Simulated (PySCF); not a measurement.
## Correlation energy of Es (einsteinium, neutral)

[Rn] 5f11 7s2, one real determinant. Calculation: PySCF 2.14, in cc-pVDZ-X2C (9s8p6d4f1g, 100 functions); the spin-free X2C one-electron Hamiltonian (Gaussian nucleus). Frozen: [Xe] 4f14 5d10; 21 electrons correlated.

MP2 pair energies summed by pair of shells (mhartree):

```json
{"pair": "5f-5f", "energy": "-299.85", "share (%)": "37.1"}
{"pair": "5f-6p", "energy": "-265.78", "share (%)": "32.8"}
{"pair": "6p-6p", "energy": "-96.73", "share (%)": "12.0"}
{"pair": "5f-6s", "energy": "-45.67", "share (%)": "5.6"}
{"pair": "6p-7s", "energy": "-30.47", "share (%)": "3.8"}
{"pair": "5f-7s", "energy": "-26.17", "share (%)": "3.2"}
{"pair": "6s-6p", "energy": "-22.84", "share (%)": "2.8"}
{"pair": "7s-7s", "energy": "-16.53", "share (%)": "2.0"}
{"pair": "6s-6s", "energy": "-3.99", "share (%)": "0.5"}
{"pair": "6s-7s", "energy": "-1.20", "share (%)": "0.1"}
```

Total MP2 correlation energy: -809.22 mhartree.

Same-spin part -303.46 and opposite-spin part -505.76 mhartree; SCS-MP2 scales them by 1/3 and 6/5 to -708.06 mhartree.

The reference is one real determinant that mixes LS terms of this configuration.

Time and hardware: the PySCF run behind this took 0.97 s of wall time on one thread of Arm Neoverse V1. The host was shared with other jobs. Work shared with other runs, such as the integrals, isn't counted.
